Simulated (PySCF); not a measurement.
C2H10Ga2O2, singlet, at a GFN2-xTB geometry (such geometries of metal compounds can be far from the true shape); CASSCF(4,5)/STO-3G in PySCF.

Here is a job for PySCF.
```python
from pyscf import gto, scf, mcscf
import numpy

mol = gto.M(
    atom='''
Ga    1.46863103   -0.22050833   -0.02915161
Ga   -1.47521435    0.24762211   -0.20045179
O     0.18679890    1.25815343    0.01597266
C     0.39562160    2.65131065    0.24110146
H     1.28643318    2.79084445    0.86099687
H     0.53579475    3.17207691   -0.71027023
H    -0.47383367    3.07173943    0.75544532
H     2.13468002   -0.40761761    1.35235989
H     2.22618354   -0.25695071   -1.37333883
O    -0.20113874   -1.23695377   -0.13607512
C    -0.42807584   -2.64435011   -0.08262054
H    -1.40030197   -2.83923091    0.38003603
H    -0.41924890   -3.06821007   -1.09069432
H     0.35839099   -3.11828778    0.51240136
H    -2.31867001    0.30000924    1.09302453
H    -2.04988469    0.42359946   -1.62203708
''',
    basis='sto-3g',
    verbose=4,
)

mf = scf.RHF(mol)
mf.kernel()
mc = mcscf.CASSCF(mf, 5, 4)
mc.fix_spin_(ss=0.0)
mc.conv_tol = 1e-5
mc.kernel()
occ = numpy.linalg.eigvalsh(mc.fcisolver.make_rdm1(mc.ci, mc.ncas, mc.nelecas))[::-1]
ss = mc.fcisolver.spin_square(mc.ci, mc.ncas, mc.nelecas)[0]
print('natural occupations', occ.round(4), ' <S^2>', round(ss, 4))
```

The log (banner, timings and long lists left out):

```
PySCF version 2.14.0

[INPUT] verbose = 4
[INPUT] num. atoms = 16
[INPUT] num. electrons = 100
[INPUT] charge = 0
[INPUT] spin (= nelec alpha-beta = 2S) = 0
[INPUT] symmetry False subgroup None
[INPUT] Mole.unit = angstrom
[INPUT] Symbol           X                Y                Z      unit          X                Y                Z       unit  Magmom
[INPUT]  1 Ga     1.468631030000  -0.220508330000  -0.029151610000 AA    2.775310424738  -0.416700351885  -0.055088558990 Bohr   0.0
[INPUT]  2 Ga    -1.475214350000   0.247622110000  -0.200451790000 AA   -2.787751096528   0.467937970287  -0.378798984279 Bohr   0.0
[INPUT]  3 O      0.186798900000   1.258153430000   0.015972660000 AA    0.352998761370   2.377565405382   0.030183952881 Bohr   0.0
[INPUT]  4 C      0.395621600000   2.651310650000   0.241101460000 AA    0.747616472962   5.010250999643   0.455615727633 Bohr   0.0
[INPUT]  5 H      1.286433180000   2.790844450000   0.860996870000 AA    2.431006387753   5.273931666762   1.627048278408 Bohr   0.0
[INPUT]  6 H      0.535794750000   3.172076910000  -0.710270230000 AA    1.012505336480   5.994356605957  -1.342216209132 Bohr   0.0
[INPUT]  7 H     -0.473833670000   3.071739430000   0.755445320000 AA   -0.895415864898   5.804746248728   1.427584756884 Bohr   0.0
[INPUT]  8 H      2.134680020000  -0.407617610000   1.352359890000 AA    4.033960601381  -0.770285646450   2.555589813947 Bohr   0.0
[INPUT]  9 H      2.226183540000  -0.256950710000  -1.373338830000 AA    4.206877193615  -0.485566469413  -2.595234264931 Bohr   0.0
[INPUT] 10 O     -0.201138740000  -1.236953770000  -0.136075120000 AA   -0.380097131640  -2.337503854048  -0.257144709167 Bohr   0.0
[INPUT] 11 C     -0.428075840000  -2.644350110000  -0.082620540000 AA   -0.808946098143  -4.997097485363  -0.156130192864 Bohr   0.0
[INPUT] 12 H     -1.400301970000  -2.839230910000   0.380036030000 AA   -2.646187214989  -5.365368824300   0.718164014167 Bohr   0.0
[INPUT] 13 H     -0.419248900000  -3.068210070000  -1.090694320000 AA   -0.792265599025  -5.798076724933  -2.061113550419 Bohr   0.0
[INPUT] 14 H      0.358390990000  -3.118287780000   0.512401360000 AA    0.677260816612  -5.892709881778   0.968298236255 Bohr   0.0
[INPUT] 15 H     -2.318670010000   0.300009240000   1.093024530000 AA   -4.381651292143   0.566935298439   2.065517009131 Bohr   0.0
[INPUT] 16 H     -2.049884690000   0.423599460000  -1.622037080000 AA   -3.873720651039   0.800486965914  -3.065205845089 Bohr   0.0

nuclear repulsion = 810.565986490122
number of shells = 38
number of NR pGTOs = 198
number of NR cGTOs = 66
basis = sto-3g
ecp = {}

******** <class 'pyscf.scf.hf.RHF'> ********
method = RHF
initial guess = minao
damping factor = 0
level_shift factor = 0
DIIS = <class 'pyscf.scf.diis.CDIIS'>
diis_start_cycle = 1
diis_space = 8
diis_damp = 0
SCF conv_tol = 1e-09
SCF conv_tol_grad = None
SCF max_cycles = 50
direct_scf = True
direct_scf_tol = 1e-13
Set gradient conv threshold to 3.16228e-05
Initial guess from minao.
init E= -4025.57734058299
  HOMO = -0.637028125960198  LUMO = -0.296535456968991  gap/eV = 9.26528
cycle= 1 E= -4029.86967370847  delta_E= -4.29  |g|= 0.898  |ddm|= 4.45
  HOMO = 0.0178635202035115  LUMO = 0.38570038548677  gap/eV = 10.00935
cycle= 2 E= -4030.17931079691  delta_E= -0.31  |g|= 0.321  |ddm|= 1.85
  HOMO = -0.167537423681506  LUMO = 0.297350248586996  gap/eV = 12.65024
cycle= 3 E= -4030.21335969693  delta_E= -0.034  |g|= 0.0661  |ddm|= 0.483
  HOMO = -0.224887060209861  LUMO = 0.290628315489178  gap/eV = 14.02789
cycle= 4 E= -4030.21602856076  delta_E= -0.00267  |g|= 0.0238  |ddm|= 0.131
  HOMO = -0.23317836995701  LUMO = 0.290176762875463  gap/eV = 14.24122
cycle= 5 E= -4030.21680414394  delta_E= -0.000776  |g|= 0.0113  |ddm|= 0.092
  HOMO = -0.240095546296943  LUMO = 0.290694855742466  gap/eV = 14.44354
cycle= 6 E= -4030.21711746718  delta_E= -0.000313  |g|= 0.0035  |ddm|= 0.0875
  HOMO = -0.241745916577831  LUMO = 0.290863189814526  gap/eV = 14.49303
cycle= 7 E= -4030.21714600501  delta_E= -2.85e-05  |g|= 0.00118  |ddm|= 0.0284
  HOMO = -0.24200841795994  LUMO = 0.290964691816166  gap/eV = 14.50294
cycle= 8 E= -4030.21714842072  delta_E= -2.42e-06  |g|= 0.000417  |ddm|= 0.00715
  HOMO = -0.242066504783915  LUMO = 0.290989423525039  gap/eV = 14.50519
cycle= 9 E= -4030.21714873842  delta_E= -3.18e-07  |g|= 0.000112  |ddm|= 0.00275
  HOMO = -0.242130361717851  LUMO = 0.290979405725205  gap/eV = 14.50666
cycle= 10 E= -4030.21714875757  delta_E= -1.91e-08  |g|= 2.21e-05  |ddm|= 0.00075
  HOMO = -0.242116417845077  LUMO = 0.290980951658822  gap/eV = 14.50632
cycle= 11 E= -4030.21714875816  delta_E= -5.95e-10  |g|= 6.39e-06  |ddm|= 0.000112
  HOMO = -0.242117136347238  LUMO = 0.290980595042669  gap/eV = 14.50633
Extra cycle  E= -4030.21714875817  delta_E= -1.27e-11  |g|= 3.23e-06  |ddm|= 1.88e-05
converged SCF energy = -4030.21714875817

******** <class 'pyscf.mcscf.mc1step.CASSCF'> ********
CAS (2e+2e, 5o), ncore = 48, nvir = 13
max_cycle_macro = 50
max_cycle_micro = 4
conv_tol = 1e-05
conv_tol_grad = None
orbital rotation max_stepsize = 0.02
orbital rotation threshold for CI restart = 0.01
augmented hessian ah_max_cycle = 30
augmented hessian ah_conv_tol = 1e-12
augmented hessian ah_linear dependence = 1e-14
augmented hessian ah_level shift = 1e-08
augmented hessian ah_start_tol = 2.5
augmented hessian ah_start_cycle = 3
augmented hessian ah_grad_trust_region = 3
kf_trust_region = 3
kf_interval = 4
ci_response_space = 4
ci_grad_trust_region = 3
with_dep4 0
natorb = False
canonicalization = True
sorting_mo_energy = False
ao2mo_level = 2
internal_rotation = False
******** <class 'pyscf.fci.addons.SpinPenaltyFCISolver'> ********
max. cycles = 50
conv_tol = 1e-08
davidson only = True
linear dependence = 1e-12
level shift = 0.001
max iter space = 12
nroots = 1
pspace_size = 400
spin = None
CASCI E = -4030.21726500419  S^2 = 0.0000000
Set conv_tol_grad to 0.00316228
macro iter   1 (  6 JK    1 micro), CASSCF E = -4030.21727512472  dE = -1.01205301e-05  S^2 = 0.0000000
               |grad[o]|=0.000355  |grad[c]|=0.00331  |ddm|=9.28e-05  |maxRot[o]|=0.0664
macro iter   2 (  6 JK    1 micro), CASSCF E = -4030.21732150473  dE = -4.63800093e-05  S^2 = 0.0000000
               |grad[o]|=0.00038  |grad[c]|=0.00485  |ddm|=0.00226  |maxRot[o]|=0.0799
macro iter   3 (  7 JK    2 micro), CASSCF E = -4030.21740185892  dE = -8.03541907e-05  S^2 = 0.0000000
               |grad[o]|=0.000539  |grad[c]|=0.0026  |ddm|=0.00381  |maxRot[o]|=0.0699
macro iter   4 (  7 JK    2 micro), CASSCF E = -4030.21752897392  dE = -1.27114999e-04  S^2 = 0.0000000
               |grad[o]|=0.00079  |grad[c]|=0.000974  |ddm|=0.00372  |maxRot[o]|=0.0699
macro iter   5 (  7 JK    2 micro), CASSCF E = -4030.21771455860  dE = -1.85584682e-04  S^2 = 0.0000000
               |grad[o]|=0.00114  |grad[c]|=0.00121  |ddm|=0.0041  |maxRot[o]|=0.0699
macro iter   6 (  7 JK    2 micro), CASSCF E = -4030.21796640180  dE = -2.51843191e-04  S^2 = 0.0000000
               |grad[o]|=0.00158  |grad[c]|=0.00261  |ddm|=0.00476  |maxRot[o]|=0.0699
macro iter   7 (  7 JK    2 micro), CASSCF E = -4030.21828662531  dE = -3.20223512e-04  S^2 = 0.0000000
               |grad[o]|=0.00208  |grad[c]|=0.004  |ddm|=0.0063  |maxRot[o]|=0.0699
macro iter   8 (  7 JK    2 micro), CASSCF E = -4030.21867910292  dE = -3.92477613e-04  S^2 = 0.0000000
               |grad[o]|=0.00259  |grad[c]|=0.0057  |ddm|=0.00671  |maxRot[o]|=0.0699
macro iter   9 (  7 JK    2 micro), CASSCF E = -4030.21914720122  dE = -4.68098299e-04  S^2 = 0.0000000
               |grad[o]|=0.00302  |grad[c]|=0.00736  |ddm|=0.0082  |maxRot[o]|=0.0699
macro iter  10 (  7 JK    2 micro), CASSCF E = -4030.21972081641  dE = -5.73615187e-04  S^2 = 0.0000000
               |grad[o]|=0.00332  |grad[c]|=0.00624  |ddm|=0.0116  |maxRot[o]|=0.0655
macro iter  11 (  7 JK    2 micro), CASSCF E = -4030.22026788954  dE = -5.47073138e-04  S^2 = 0.0000000
               |grad[o]|=0.00353  |grad[c]|=0.00125  |ddm|=0.00826  |maxRot[o]|=0.0699
macro iter  12 (  7 JK    2 micro), CASSCF E = -4030.22096561566  dE = -6.97726121e-04  S^2 = 0.0000000
               |grad[o]|=0.00384  |grad[c]|=0.00223  |ddm|=0.00951  |maxRot[o]|=0.0655
macro iter  13 ( 12 JK    3 micro), CASSCF E = -4030.22250663111  dE = -1.54101544e-03  S^2 = 0.0000000
               |grad[o]|=0.00447  |grad[c]|=0.0209  |ddm|=0.0283  |maxRot[o]|=0.127
macro iter  14 ( 21 JK    4 micro), CASSCF E = -4030.22910435412  dE = -6.59772302e-03  S^2 = 0.0000000
               |grad[o]|=0.0072  |grad[c]|=0.0789  |ddm|=0.0893  |maxRot[o]|=0.245
macro iter  15 ( 21 JK    4 micro), CASSCF E = -4030.23843050780  dE = -9.32615368e-03  S^2 = 0.0000000
               |grad[o]|=0.019  |grad[c]|=0.0689  |ddm|=0.0337  |maxRot[o]|=0.214
macro iter  16 ( 21 JK    4 micro), CASSCF E = -4030.24322258487  dE = -4.79207706e-03  S^2 = 0.0000000
               |grad[o]|=0.0151  |grad[c]|=0.0356  |ddm|=0.0477  |maxRot[o]|= 0.18
macro iter  17 ( 21 JK    4 micro), CASSCF E = -4030.24770277920  dE = -4.48019433e-03  S^2 = 0.0000000
               |grad[o]|=0.0123  |grad[c]|=0.0413  |ddm|=0.0641  |maxRot[o]|=0.209
macro iter  18 ( 21 JK    4 micro), CASSCF E = -4030.25217537885  dE = -4.47259966e-03  S^2 = 0.0000000
               |grad[o]|=0.0126  |grad[c]|=0.0138  |ddm|=0.00473  |maxRot[o]|=0.188
macro iter  19 ( 21 JK    4 micro), CASSCF E = -4030.25491631440  dE = -2.74093555e-03  S^2 = 0.0000000
               |grad[o]|=0.00926  |grad[c]|=0.0106  |ddm|=0.0106  |maxRot[o]|=0.283
macro iter  20 ( 20 JK    4 micro), CASSCF E = -4030.25594003610  dE = -1.02372169e-03  S^2 = 0.0000000
               |grad[o]|=0.0056  |grad[c]|=0.00497  |ddm|=0.00195  |maxRot[o]|=0.266
macro iter  21 (  8 JK    2 micro), CASSCF E = -4030.25601554674  dE = -7.55106425e-05  S^2 = 0.0000000
               |grad[o]|=0.00185  |grad[c]|=0.00119  |ddm|=0.000598  |maxRot[o]|=0.0149
macro iter  22 (  4 JK    1 micro), CASSCF E = -4030.25604329586  dE = -2.77491172e-05  S^2 = 0.0000000
               |grad[o]|=0.000975  |grad[c]|=0.00189  |ddm|=0.000298  |maxRot[o]|=0.0197
macro iter  23 (  3 JK    1 micro), CASSCF E = -4030.25604447596  dE = -1.18010894e-06  S^2 = 0.0000000
               |grad[o]|=0.000327  |grad[c]|=0.000704  |ddm|=0.000103  |maxRot[o]|=0.00224
1-step CASSCF converged in  23 macro (255 JK  57 micro) steps
CASSCF canonicalization
Density matrix diagonal elements [1.97428995 1.97941188 0.0181181  0.00913532 0.01904475]
CASSCF energy = -4030.25604447596
CASCI E = -4030.25604447596  E(CI) = -5.56751147550449  S^2 = 0.0000000
natural occupations [1.9801e+00 1.9742e+00 2.4700e-02 1.9100e-02 1.9000e-03]  <S^2> 0.0
```
